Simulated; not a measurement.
Abridged output of a molecular run:

```
Functional definition: HF
765 factors; integrals over basis functions are off by at most 1.6e-3 eV
mean field evaluation 1: about -4469.3041 eV, gradient 3.6e1 eV
mean field evaluation 2: about -4469.3065 eV, gradient 3.6e1 eV
mean field evaluation 4: about -4472.3921 eV, gradient 3.8e0 eV
mean field evaluation 8: about -4472.4384 eV, gradient 2.2e-4 eV
mean field -4472.43837540 eV, -164.3590787684 hartree, gradient 1.1e-6 eV, S^2 0.000000; 0 other end points of the search recorded, 0 dependent functions left out
4 core orbitals not correlated: weight in the atoms' cores, before any rotation towards them, 1.000 or more for the frozen orbitals, at most 0.000 for the correlated occupied ones
reference -4472.43837540 eV, -164.3590787684 hartree; 10, 10 occupied and 62, 62 virtual orbitals, 765 factors
second order -13.11106330 eV of doubles, -0.00000000 eV of singles
cycle   1  -13.55027503 eV  change   -4.4e-1 eV  update   9.2e-2
cycle   2  -13.91793025 eV  change   -3.7e-1 eV  update   2.7e-2
cycle   3  -14.01481811 eV  change   -9.7e-2 eV  update   1.6e-2
cycle   4  -14.00862597 eV  change    6.2e-3 eV  update   4.7e-3
cycle   5  -14.00746610 eV  change    1.2e-3 eV  update   1.9e-3
cycle   6  -14.00776539 eV  change   -3.0e-4 eV  update   6.2e-4
cycle   7  -14.00749392 eV  change    2.7e-4 eV  update   2.2e-4
cycle   8  -14.00748193 eV  change    1.2e-5 eV  update   8.7e-5
cycle   9  -14.00751428 eV  change   -3.2e-5 eV  update   3.2e-5
cycle  10  -14.00750444 eV  change    9.8e-6 eV  update   1.1e-5
perturbative correction -0.43826933 eV, -0.0161061010 hartree
Total energy: -4486.88414918 eV, -164.8899511629 hartree
```

Its atoms:

Cartesian coordinates in Å:
```
B 0.731 -0.657 -0.320
C -0.747 -0.120 -0.336
B 0.058 0.798 0.655
O 1.344 0.469 0.227
H 1.301 -1.691 -0.490
H -1.634 -0.695 -0.090
H -0.895 0.435 -1.268
H -0.157 1.462 1.622
```

Task: Which basis set was used?
A. def2-QZVPP
B. def2-SVP
C. def2-TZVPP
D. cc-pV(T+d)Z

Result: B. It gives 76 functions.

Task: Write the keys of the input that set method, charge and spin (a neutral closed shell needs none for the last two).

Result: 
```yaml
correlation: {method: ccsd_t}
```

Wall-clock times of runs on this molecule (8 atoms): CCSD(T)/def2-SVP single point, 1.1 s; CCSD(T)/def2-TZVPP single point, 15 s. They ran on 2 threads of Arm Neoverse V1. The hosts were shared, and the program was a development build.
